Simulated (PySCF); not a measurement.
```xyz
9

Si    -1.4727     0.6342    -0.2114
C     -0.2977    -0.8272    -0.0129
Si     1.5362    -0.4555     0.2201
H     -1.1422     1.4175    -1.4302
H     -1.4338     1.5125     0.9867
H     -0.6339    -1.4168     0.8461
H     -0.4040    -1.4681    -0.8941
H      2.0856     0.2631    -0.9589
H      1.7624     0.3402     1.4546
```

Charge 0, multiplicity 3.

Problem. Give the Mulliken and meta-Löwdin atomic charges from B3LYP-D3(BJ)/def2-TZVP run with PySCF 2.14.0.

Solution. 
| atom | Mulliken (e) | meta-Löwdin (e) |
|---|---|---|
| Si1 | 0.14 | 0.37 |
| C2 | -0.40 | -0.66 |
| Si3 | 0.14 | 0.37 |
| H4 | -0.04 | -0.09 |
| H5 | -0.04 | -0.09 |
| H6 | 0.13 | 0.14 |
| H7 | 0.13 | 0.14 |
| H8 | -0.04 | -0.09 |
| H9 | -0.04 | -0.09 |
